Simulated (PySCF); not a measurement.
**Removing the step error of a finite difference**

System: H4BrGeNO2, singlet, at a GFN2-xTB geometry, atoms displaced at random by about 0.08 Å a coordinate. Level: PBE0/STO-3G, gradient (PySCF). Sums are taken with unrounded values, so a last digit can differ.

Central differences of the energy along z of atom 4 gave a gradient component of -0.003371 Eh/bohr at step 0.05 and -0.002169 Eh/bohr at step 0.2 (atomic units).

Q: Extrapolate to zero step.

A: The leading error of a symmetric difference goes as h², so A(h) = A0 + c h². Then c = (-0.002169 - (-0.003371))/(0.2² - 0.05²) = 0.0320 (atomic units) and A0 = -0.003371 - c × 0.05² = -0.003451 Eh/bohr. The analytic value from the same program and level (with grid response) is -0.003451 Eh/bohr: the smaller step missed it by 0.000080, the extrapolation by 0.000000.
